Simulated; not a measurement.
Input:

Input:
```yaml
crystal:
  periodic: [false, false, false]
  atoms:
    - {symbol: Al, position_ang: [0.51373138, -0.10586590, 0.27596507]}
    - {symbol: C, position_ang: [-0.06661567, 1.32950840, -0.95262906]}
    - {symbol: H, position_ang: [-0.92803417, 1.84076126, -0.51366780]}
    - {symbol: H, position_ang: [-0.38376505, 0.87718242, -1.89651772]}
    - {symbol: H, position_ang: [0.71765315, 2.05903835, -1.15229376]}
    - {symbol: F, position_ang: [-0.63162976, -1.26419730, 0.63230086]}
basis:
  gaussian:
    orbitals: def2-TZVPD
hamiltonian:
  xc: {name: BHLYP}
total_charge: 1
```

Q: What final total energy does it print?

A: -381.93738 Eh (BHLYP/def2-TZVPD). The basis has 147 functions.

This state (charge 1, singlet) is run at the relaxed geometry of the species with charge 0 and multiplicity 2.
